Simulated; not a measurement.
Reactions of GeH₆OSSi, SMILES `O[SiH2][S][GeH3]`.

Isolated molecules relaxed with PBE0-D4/def2-TZVP; ΔE leaves out vibrations. CBS: MP2 limit from def2 TZ/QZ plus the TZ coupled-cluster correction, frozen cores. This one scheme is used for every species. Functionals use def2-TZVPP. B3LYP here is the variant with VWN-RPA as its local correlation; programs differ in this. No spin–orbit coupling; open shells (•) take unrestricted orbitals. For Ge outer-core shells are correlated without core-valence functions, which leaves a few kJ/mol of doubt a bond. Scalar relativity is left out up to krypton. Each species was taken in one conformer, which may not be the lowest.

```tsv
reaction	MP2/CBS(def2) (kJ/mol)	B3LYP-D4 (kJ/mol)
`O[SiH2][S][GeH3]` + HCl → `Cl[SiH2][S][GeH3]` + H₂O	-6	3
`O[SiH2][S][GeH3]` + CH₃OH → `CO[SiH2][S][GeH3]` + H₂O	-6	-3
`O[SiH2][S][GeH3]` + `C=CNC` → `C=C[N](C)[GeH3]` + `O[SiH2]S`	34	39
`O[SiH2][S][GeH3]` + `N[SiH2][AlH2]` → `O[SiH2]N[SiH2][AlH2]` + `[SH][GeH3]`	1	-5
`O[SiH2][S][GeH3]` + `OC(F)F` → `FC(F)[O][GeH3]` + `O[SiH2]S`	24	17
`O[SiH2][S][GeH3]` + `[SiH3]S` → `O[SiH2][SiH2]S` + `[SH][GeH3]`	89	72
`O[SiH2][S][GeH3]` → `[S][GeH3]`• + `O[SiH2]`•	428	378
`O[SiH2][S][GeH3]` + H–F → `O[SiH2]F` + `[SH][GeH3]`	-72	-84
`O[SiH2][S][GeH3]` + `O[SiH](F)S` → `F[SiH](S)[O][GeH3]` + `O[SiH2]S`	17	10
`O[SiH2][S][GeH3]` → `[SiH3][O][GeH2][SH]`	30	21
```

Problem. Give the CCSD(T)/CBS values in the same order. (An estimate is asked.)

Solution. The calculation gave: -2, -4, 35, -3, 21, 79, 406, -78, 13, 26 kJ/mol.

Largest T1 diagnostic: 0.015, for `O[SiH2]`•.

Wall-clock times of runs on species here (2 to 14 atoms): PBE0-D4/def2-TZVPP single point (23 runs), 0.15 to 5.5 s each on 2 to 4 threads, plus one NVIDIA H100 GPU for one of the runs; PBE0-D4/def2-TZVP vibrational analysis (20 runs), 0.8 s to 4.1 min each on 2 to 4 threads. They ran on various AMD EPYC, Arm Neoverse and Intel Xeon processors (where recorded). Some hosts and some GPUs were shared, and the program was a development build.
